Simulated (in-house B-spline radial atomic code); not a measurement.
Successive ionisation energies of copernicium; each step leads to the configuration of the next row (after the last: [Ne] 3s2 3p1/2(2)). Dirac energy differences include first-order Breit, QED and recoil terms. NIST's values go from ground level to ground level; the uncertainty of those that are theory runs from under 0.1 % in few-electron ions to several per cent in heavy many-electron ones. Computed with a B-spline radial code for spherical atoms: Dirac-Hartree-Fock, jj configuration that fills j = l - 1/2 first, finite nuclei.

For ions that NIST doesn't list, the configuration is carried over from the isoelectronic series.

A number in brackets counts the electrons of a j subshell.

```
  ion                    configuration  ionisation energy (eV)  highest orbital  largest mean radius (bohr)
Cn79+  [Ar] 3d10 4s2 4p1/2(2) 4p3/2(1)                  6591.6            4p3/2                     0.23632
Cn80+           [Ar] 3d10 4s2 4p1/2(2)                       ?                ?                           ?
Cn81+           [Ar] 3d10 4s2 4p1/2(1)                  7765.7            4p1/2                     0.20977
Cn82+                    [Ar] 3d10 4s2                  8066.3            4s1/2                     0.20921
Cn83+                    [Ar] 3d10 4s1                  8182.2            4s1/2                     0.20853
Cn84+                        [Ar] 3d10                 12267.4            3d5/2                      0.1185
Cn85+           [Ar] 3d3/2(4) 3d5/2(5)                 12485.3            3d5/2                     0.11808
Cn86+           [Ar] 3d3/2(4) 3d5/2(4)                       ?                ?                           ?
Cn87+           [Ar] 3d3/2(4) 3d5/2(3)                 12925.9            3d5/2                     0.11724
Cn88+           [Ar] 3d3/2(4) 3d5/2(2)                 13148.6            3d5/2                     0.11682
Cn89+           [Ar] 3d3/2(4) 3d5/2(1)                 13372.9            3d5/2                      0.1164
Cn90+                    [Ar] 3d3/2(4)                 14114.2            3d3/2                     0.11599
Cn91+                    [Ar] 3d3/2(3)                 14353.4            3d3/2                     0.11552
Cn92+                    [Ar] 3d3/2(2)                 14594.3            3d3/2                     0.11506
Cn93+                    [Ar] 3d3/2(1)                 14837.0            3d3/2                     0.11459
Cn94+                     [Ne] 3s2 3p6                       ?                ?                           ?
Cn95+       [Ne] 3s2 3p1/2(2) 3p3/2(3)                 15701.8            3p3/2                     0.11373
Cn96+       [Ne] 3s2 3p1/2(2) 3p3/2(2)                 15909.7            3p3/2                     0.11336
Cn97+       [Ne] 3s2 3p1/2(2) 3p3/2(1)                 16118.5            3p3/2                     0.11299
```

(1) Fill in the row of Cn80+.

(2) Fill in the row of Cn86+.

(3) Fill in the row of Cn94+.

Answers

(1) ionisation energy (eV): 7647.1; highest orbital: 4p1/2; largest mean radius (bohr): 0.21033.

(2) ionisation energy (eV): 12704.8; highest orbital: 3d5/2; largest mean radius (bohr): 0.11766.

(3) ionisation energy (eV): 15495.1; highest orbital: 3p3/2; largest mean radius (bohr): 0.11413.

Run times: 20 timed runs behind this took 0.14 to 0.86 s of wall time each (median 0.28 s), on one thread (processor not recorded).
